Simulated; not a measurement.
O3, charge -1, doublet, at a GFN2-xTB geometry (a state made from the parent by changing its charge; the spin is typed, not shown lowest) (a gas-phase anion, which may not be bound at this level); PBE/aug-cc-pVDZ.

Starting point, a job that works:

The program was given this input:
Input:
```yaml
crystal:
  periodic: [false, false, false]
  atoms:
    - {symbol: O, position_ang: [1.13637858, -0.23245903, 0.05644501]}
    - {symbol: O, position_ang: [0.00065138, 0.46397079, -0.01013412]}
    - {symbol: O, position_ang: [-1.13702995, -0.23151176, -0.04631090]}
basis:
  gaussian:
    orbitals: aug-cc-pVDZ
hamiltonian:
  xc: pbe
total_charge: -1
magnetization: {spin_polarized: true, initial_magnetization: 1}
```

It converges to -225.34688 Eh.

Edit:
```diff
   atoms:
-    - {symbol: O, position_ang: [1.13637858, -0.23245903, 0.05644501]}
+    - {symbol: O, position: [1.13637858, -0.23245903, 0.05644501]}
```

**Question.** What happens when this is run?

**Answer.** position was typed without its unit. The program stops before any SCF cycle: `Error: invalid value for 'crystal.atoms': an atom of a molecule in open space has symbol and position_ang alone`.

Edit:
Input:
```diff
   gaussian:
-    orbitals: aug-cc-pVDZ
+    orbitals_basis: aug-cc-pVDZ
 hamiltonian:
```

**Question.** What happens when this is run?

**Answer.** A key is misspelt. The program stops before any SCF cycle: `Error: YAML parse error: error: line 9 column 5: unknown field 'orbitals_basis', expected one of orbitals, fitting, final_grid, nuclear_model, ghost_atoms, point_charges, symmetry_tolerance_ang, pivot_positions_ang, initial_orbitals, maximum_overlap, occupatio`.

Edit:
```diff
   xc: pbe
-total_charge: -1
+total_charge: -1.5
 magnetization: {spin_polarized: true, initial_magnetization: 1}
```

**Question.** What does the program do after this edit?

**Answer.** The charge isn't a whole number. The program stops before any SCF cycle: `Error: invalid value for 'total_charge': a molecule in open space takes a whole number`.
